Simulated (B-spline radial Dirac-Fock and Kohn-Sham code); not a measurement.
Magnetic form factor of the 5f shell of Cm⁷⁺

System: Cm⁷⁺, [Xe] 4f14 5d10 5f5 6s2 6p4.

Input of the calculation (task.json; shells as n, l, electrons):

```json
{"items": [{
  "Z": 96,
  "q": 7,
  "cfg": [[1, 0, 2], [2, 0, 2], [2, 1, 6], [3, 0, 2], [3, 1, 6], [3, 2, 10], [4, 0, 2], [4, 1, 6], [4, 2, 10], [4, 3, 14], [5, 0, 2], [5, 1, 6], [5, 2, 10], [5, 3, 5], [6, 0, 2], [6, 1, 4]],
  "A": 247,
  "rrms": 5.8153,
  "do": ["scatter"],
  "s": [0.0, 0.05, 0.1, 0.15, 0.2, 0.25, 0.3, 0.35, 0.4, 0.45, 0.5, 0.6, 0.7, 0.8, 0.9, 1.0, 1.1, 1.2, 1.4, 1.6, 1.8, 2.0, 2.5, 3.0, 3.5, 4.0, 5.0, 6.0],
  "pz": [0, 0.1, 0.13, 0.18, 0.23, 0.31, 0.41, 0.55, 0.73, 0.96, 1.3, 1.7, 2.3, 3.0, 4.0, 5.3, 7.0, 9.3, 12.0, 16.0, 22.0],
  "hv_scatter": [1000, 5000, 17479.3, 20000, 30000, 50000, 200000, 1000000]
}]}
```

Run with: `python xray_run.py task.json out`

These are calculated numbers from an atomic code on a B-spline grid; the model is relativistic Hartree-Fock (Dirac-Fock) wave functions, averaged over the configuration. ⟨j_K⟩ is the integral of the 5f radial density with the spherical Bessel function j_K(4πsr), s = sin θ/λ.

```tsv
s (Å⁻¹)	⟨j0⟩	⟨j2⟩	⟨j4⟩	⟨j6⟩
0	1.0000	0.0000	0.0000	0.0000
0.05	0.9762	0.0095	0.0000	0.0000
0.1	0.9081	0.0360	0.0006	0.0000
0.15	0.8050	0.0744	0.0026	0.0001
0.2	0.6797	0.1178	0.0073	0.0003
0.25	0.5458	0.1592	0.0154	0.0010
0.3	0.4156	0.1929	0.0270	0.0024
0.35	0.2981	0.2156	0.0415	0.0050
0.4	0.1989	0.2260	0.0574	0.0090
0.45	0.1200	0.2250	0.0733	0.0143
0.5	0.0609	0.2143	0.0879	0.0209
0.6	-0.0065	0.1743	0.1091	0.0362
0.7	-0.0267	0.1249	0.1169	0.0514
0.8	-0.0218	0.0792	0.1126	0.0636
0.9	-0.0073	0.0433	0.0999	0.0710
1	0.0078	0.0186	0.0827	0.0733
1.1	0.0196	0.0038	0.0644	0.0712
1.2	0.0269	-0.0034	0.0473	0.0659
1.4	0.0298	-0.0041	0.0207	0.0499
1.6	0.0236	0.0025	0.0055	0.0329
```

Radial moments of the shell: ⟨r²⟩ = 1.307, ⟨r⁴⟩ = 2.860, ⟨r⁶⟩ = 9.681 in powers of bohr.
